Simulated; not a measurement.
Reactions of C3H4BF, SMILES `BC1=CC1F`.

Calculated with an electronic-structure code (gas phase, PBE0-D4/def2-TZVP geometries, no zero-point term in ΔE). CCSD(T)/CBS is the MP2 limit (def2-TZVPP, def2-QZVPP) plus CCSD(T) − MP2 in def2-TZVPP, frozen cores. This one scheme is used for every species. Functionals use def2-TZVPP. For Ga outer-core shells are correlated without core-valence functions, which leaves a few kJ/mol of doubt a bond. Scalar relativity is left out up to krypton. Each species was taken in one conformer, which may not be the lowest. Close contacts that the SMILES don't draw, and that count in the energies: H···Al 1.92 Å in `B[S][Al]([F])[F]`.

```tsv
reaction	PBE0-D4 (kJ/mol)	r2SCAN-D4 (kJ/mol)	B97M-V (kJ/mol)	CCSD(T)/CBS(def2) (kJ/mol)
`BC1=CC1F` + CH₄ → `BC` + `FC1C=C1`	48	54	53	43
`BC1=CC1F` + `[SiH3][GaH][SH]` → `B[S][GaH][SiH3]` + `FC1C=C1`	-39	-32	-33	-44
`BC1=CC1F` + `N=C=N` → `BN=C=N` + `FC1C=C1`	-73	-69	-70	-74
`BC1=CC1F` + H₂ → `BC1=CC1` + H–F	-81	-72	-72	-92
`BC1=CC1F` → `C#CB(C)F`	-298	-308	-314	-333
`BC1=CC1F` + `[CH3][AlH][OH]` → `B[CH2][AlH][OH]` + `FC1C=C1`	4	8	10	-1
`BC1=CC1F` + `[F][Al]([F])[SH]` → `B[S][Al]([F])[F]` + `FC1C=C1`	-54	-52	-50	-57
```

Largest T1 diagnostic: 0.017, for `N=C=N`.

Wall-clock times of runs on species here: PBE0-D4/def2-TZVP vibrational analysis (16 runs), 0.15 s to 2.4 min each. They ran on 2 to 4 threads of various AMD EPYC, Arm Neoverse and Intel Xeon processors (where recorded), plus one NVIDIA H100 GPU for one of the runs. Some shared hosts and GPUs; development build.
